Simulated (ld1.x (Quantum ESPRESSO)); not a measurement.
**Po (Z = 84), PAW: configuration errors across variants**

Po, PAW, made with ld1.x (Quantum ESPRESSO) 7.5 (PBE, scalar-relativistic). Core [Xe] 4f14, reference 5d10 6s2 6p4. Waves: 6s (bound): rcut 2.00, rcutus 2.15 bohr; 6s channel at 2.05 Ry: rcut 2.00, rcutus 2.15 bohr; 6p (bound): rcut 1.85, rcutus 2.20 bohr; 6p channel at 4.05 Ry: rcut 1.85, rcutus 2.20 bohr; 5d (bound): rcut 1.35, rcutus 1.85 bohr; 5d channel at -1.3 Ry: rcut 1.35, rcutus 1.85 bohr. Local part: all-electron potential smoothed inside 1.95 bohr (lloc = -1). Core correction: a·sin(br)/r model core, default radius (ld1.x builds one for every PAW set, though the input has nlcc=.false.). Augmentation charge: BESSEL, radius 1.40 bohr.

All-electron excitation energies from the reference (eV): (1) 5d10 6s2 6p3 9.209; (2) 5d10 6s2 6p2 26.204; (3) 5d10 6s2 6p1 51.713; (4) 5d10 6s2 6p3.5 3.686; (5) 5d9 6s2 6p4 39.724; (6) 5d10 6s0 6p6 23.232; (7) 5d10 6s2 6p4.3 -1.385.

The default core radius of the base comes out at 0.81 bohr.

Errors AE − PS in meV (a dash: test not solved or not reliable):

```tsv
change	(1)	(2)	(3)	(4)	(5)	(6)	(7)	bound ghosts
base	-3.7	-10	-21	-1.5	+47	-4.2	+0.6	none
core correction a·sin(br)/r model core inside 1.22 bohr	-4.1	-12	-24	-1.7	+76	-3.3	+0.7	none
core correction a·sin(br)/r model core inside 1.46 bohr	-4.1	-12	-25	-1.7	+60	-3.6	+0.6	none
core correction a·sin(br)/r model core inside 1.78 bohr	-4.1	-12	-24	-1.7	+50	-3.7	+0.7	none
core correction a·sin(br)/r model core inside 2.10 bohr	-4.1	-12	-24	-1.7	+47	-3.7	+0.7	none
```

Problem. Give the same row for: core correction a·sin(br)/r model core inside 0.86 bohr.

Solution. -4.1, -12, -24, -1.7, +100, -3.0, +0.7; bound ghosts: none.

Run times: 6 timed runs behind this took 2.4 to 3.6 s of wall time each (median 2.4 s), on one thread (processor not recorded).
